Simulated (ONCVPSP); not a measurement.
# phosphorus (P): ONCV pseudisation with PBE, scalar-relativistic reference atom.

* Element: P (Z = 15)
* Generator: ONCVPSP 4.0.1
* Type: optimised norm-conserving Vanderbilt (ONCV)
* Functional: PBE
* Relativity: scalar-relativistic
* Frozen core: [Ne]
* Valence charge: 5
* Reference configuration: 3s1.75 3p3.25
* Partial waves: 3s: rc 1.70 bohr, ncon 3, nbas 7, qcut 4.7 1/bohr, 1 projector; 3p: rc 1.50 bohr, ncon 4, nbas 7, qcut 6.5 1/bohr, 2 projectors, debl 1.7 Ha; d scattering state at 0.41 Ha: rc 1.30 bohr, ncon 3, nbas 6, qcut 8.7 1/bohr, 2 projectors, debl 2.3 Ha
* Local potential: polynomial inside 1.10 bohr (lpopt 5, dvloc0 0 Ha)
* Core correction: Teter function, fcfact 3.5, rcfact 1.1

All-electron outer shells of the reference configuration (PBE, scalar-relativistic, ld1.x):

| shell | level (eV) | outermost node (bohr) | outermost maximum (bohr) |
| --- | --- | --- | --- |
| 2s | -174.38 | 0.14 | 0.42 |
| 2p | -124.88 | – | 0.36 |
| 3s | -14.15 | 0.65 | 1.58 |
| 3p | -5.65 | 0.64 | 1.83 |

What the tests gave:

```json
{
  "Cutoffs needed": "9.0 Ha and 12 Ha (the cutoffs (Ha) at which the residual kinetic energy of the hardest occupied pseudo-wave falls to 1 and 0.1 mHa per electron) The cutoffs count occupied waves only; projector 2 of the p channel, the hardest unoccupied one, needs 59 Ha at the loose tolerance.",
  "Ghost test": "no bound ghost flagged; no localised positive-energy state flagged",
  "Configuration tests": "3 of 4 tests not solved or not reliable",
  "rms error of d²Exc/dni dnj": "1.62 mHa without and 0.99 mHa with the model core"
}
```

Generation and tests took about 1.9 s on one core of a shared server CPU.
